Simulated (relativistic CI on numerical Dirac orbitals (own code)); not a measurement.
**Level scheme of Ra⁸⁷⁺**

Method of calculation: Dirac equation for one electron, model QED (radiative potential, 1s self-energy scaled to tabulated hydrogen-like ionisation energies) (own radial code, finite nucleus).

CI space: 1s, 2s, 2p, 3s, 3p, 3d, 4s, 4p, 4d, 4f, 5s, 5p, 5d, 5f, 5g, 6s, 6p, 6d. Levels of other configurations are missing.

The lowest level is 1s ²S1/2, with 100 % of that term; Hund's rules for 1s give ²S with J = 1/2, in agreement.

```csv
No.,Configuration,Term,J,E (Ry),%,Landé g,Lifetime (s)
1,1s,²S,1/2,0.00,100,1.692,
2,2p,²P°,1/2,6482.11,100,0.586,2.54e-17
3,2s,²S,1/2,6486.26,100,1.922,
4,2p,²P°,3/2,6753.17,100,1.278,2.98e-17
5,3p,²P°,1/2,7768.73,100,0.631,9.24e-17
6,3s,²S,1/2,7769.96,100,1.968,1.16e-15
7,3d,²D,3/2,7849.39,100,0.774,2.11e-16
8,3p,²P°,3/2,7849.58,100,1.309,9.40e-17
9,3d,²D,5/2,7870.66,100,1.177,2.48e-16
10,4p,²P°,1/2,8207.01,100,0.647,2.25e-16
11,4s,²S,1/2,8207.52,100,1.983,1.81e-15
12,4d,²D,3/2,8240.66,100,0.785,4.76e-16
13,4p,²P°,3/2,8240.73,100,1.320,2.17e-16
14,4f,²F°,5/2,8249.69,100,0.843,1.11e-15
15,4d,²D,5/2,8249.71,100,1.187,5.64e-16
16,4f,²F°,7/2,8254.00,100,1.130,1.17e-15
17,5p,²P°,1/2,8404.92,100,0.654,4.45e-16
18,5s,²S,1/2,8405.18,100,1.990,2.96e-15
19,5d,²D,3/2,8421.96,100,0.790,9.05e-16
20,5p,²P°,3/2,8422.00,100,1.325,4.18e-16
21,5f,²F°,5/2,8426.59,100,0.848,2.12e-15
22,5d,²D,5/2,8426.60,100,1.192,1.08e-15
23,5g,²G,7/2,8428.80,100,0.880,3.75e-15
24,5f,²F°,7/2,8428.80,100,1.135,2.24e-15
25,5g,²G,9/2,8430.10,100,1.103,3.84e-15
26,6p,²P°,1/2,8510.44,100,0.658,7.76e-16
27,6s,²S,1/2,8510.59,100,1.994,4.66e-15
28,6d,²D,3/2,8520.21,100,0.793,1.54e-15
29,6p,²P°,3/2,8520.23,100,1.328,7.17e-16
30,6d,²D,5/2,8522.89,100,1.194,1.83e-15
```

Energies count from the lowest computed level; ° marks odd parity; lifetimes are radiative, by E1, M1, E2, M2 decay to levels of this space only; some are left blank where a channel outside the calculation adds to the decay or the decay crosses a small, uncertain gap.

Run time: a run of the calculation behind this needed 1.1 s of wall time on one thread (processor not recorded).
